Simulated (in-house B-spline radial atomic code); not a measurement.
**Two electrons outside the [Xe] 4f14 core: Db XXXVI (Db35+)**

Computed with a B-spline radial code for spherical atoms: configuration interaction (CI) of the two valence electrons in the field of the frozen Dirac-Fock core, alone and with many-body perturbation theory for the core (screened one- and two-electron correlation potentials), Breit and QED terms; no-pair Dirac Hamiltonian, finite nucleus. Labels give the configuration (outer n counted up each series) and the leading LS term, or the jj pair where no LS term holds 70 %.

The configuration is carried over from the isoelectronic series.

Excitation energies (eV):

| level | purity of the LS term | CI alone | CI + MBPT + Breit + QED |
| --- | --- | --- | --- |
| 5d2 3F2 | 0.72 | 0 | 0 |
| 5d2 (3/2,3/2)0 | 0.681 (3P) | 6.3639 | 6.3651 |
| 5d2 3F3 | 0.998 | 26.515 | 26.461 |
| 5d2 (3/2,5/2)2 | 0.499 (3P) | 29.393 | 29.276 |
| 5d2 3P1 | 0.998 | 30.446 | 30.281 |
| 5d2 1G4 | 0.727 | 30.788 | 30.48 |
| 5d2 3F4 | 0.729 | ? | ? |
| 5d2 (5/2,5/2)2 | 0.475 (1D) | 57.55 | 57.428 |
| 5d2 (5/2,5/2)0 | 0.68 (1S) | ? | ? |

Where does 5d2 (5/2,5/2)0 lie?

63.978 eV in CI alone and 64.129 eV with all corrections.

Where does 5d2 3F4 lie?

55.45 eV in CI alone and 55.245 eV with all corrections.

What is the first ionisation energy?

1170 eV to the 5d3/2 state of the next ion (1167.6 eV from CI alone). NIST lists 1168 ± 5 eV (tabulated theory).

Cost: the run behind this took 2.7 min of wall time on one thread (processor not recorded).
